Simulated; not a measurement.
The gradient vanishes at this geometry of [TiCl3(OH)]+.

```xyz
6

Ti     0.2733     0.0048    -0.0953
Cl     1.6145     1.3504    -1.0865
Cl     1.1591    -1.1500     1.6510
Cl     0.3084    -2.1411    -0.8447
O     -1.3056     0.6515     0.1863
H     -2.0497     1.2843     0.1891
```
Charge +1, spin multiplicity 2.

Q: Is this stationary point a minimum or a saddle point for PBE/def2-TZVP, unrestricted? Give the evidence from the Hessian.

A: Minimum. Harmonic wavenumbers (cm⁻¹): 77, 105, 115, 122, 163, 290, 332, 383, 387, 508, 856, 3678. At this point <S²> = 0.76. The multiplicity was held at 2; other spin states were not compared, and one may lie lower.
